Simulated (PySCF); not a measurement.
C3H4F2O. Atoms are numbered in the order given.

```xyz
10

C     -2.1740     0.5524    -0.0715
O     -0.9127     0.8179     0.5211
C      0.0712    -0.0033     0.1739
F     -0.1537    -1.2895     0.4262
C      1.2220     0.4196    -0.3508
F      2.2320    -0.4126    -0.5866
H     -2.8673     1.3109     0.3107
H     -2.1117     0.6308    -1.1701
H     -2.5402    -0.4484     0.2033
H      1.4011     1.4704    -0.5787
```
Charge 0, spin multiplicity 1.

Geometry optimised at PBE0-D3(BJ)/def2-SVP. Other conformers were not sampled.

These are PBE/def2-TZVP in PySCF values and carry that method's errors.

ESP charges are fitted to the potential on shells at 1.4 to 2.0 van der Waals radii. Atomic charges (e):

```tsv
atom	Löwdin	meta-Löwdin	ESP fit	Mulliken	IAO
C1	-0.33	-0.15	-0.22	-0.21	-0.23
O2	0.27	-0.30	-0.23	-0.21	-0.31
C3	-0.51	0.38	0.30	0.25	[?]
F4	0.23	-0.24	-0.11	-0.15	[?]
C5	-0.33	0.04	-0.21	-0.03	0.02
F6	0.20	-0.24	-0.09	-0.15	-0.25
H7	0.12	0.14	0.15	0.14	[?]
H8	0.11	0.11	0.10	0.11	[?]
H9	0.11	0.12	0.13	0.14	[?]
H10	0.13	0.14	0.18	0.11	[?]
```

### Question
Some entries are withheld; supply them. (An estimate is asked for; the answer gives what the named calculation found.)

### Answer

- C3, IAO: 0.39
- F4, IAO: -0.25
- H7, IAO: 0.17
- H8, IAO: 0.14
- H9, IAO: 0.15
- H10, IAO: 0.16

### Question
Give the Mayer and Wiberg (Löwdin basis) orders of the bonds. (Estimate from the structure and the level; the computed values follow.)

### Answer

| bond | Mayer | Wiberg |
|---|---|---|
| C1–O2 | 0.93 | 1.43 |
| O2–C3 | 1.19 | 1.67 |
| C3–F4 | 1.10 | 1.77 |
| C3–C5 | 1.75 | 1.96 |
| C5–F6 | 1.10 | 1.79 |
| C1–H7 | 0.96 | 0.93 |
| C1–H8 | 0.95 | 0.93 |
| C1–H9 | 0.97 | 0.93 |
| C5–H10 | 0.97 | 0.87 |
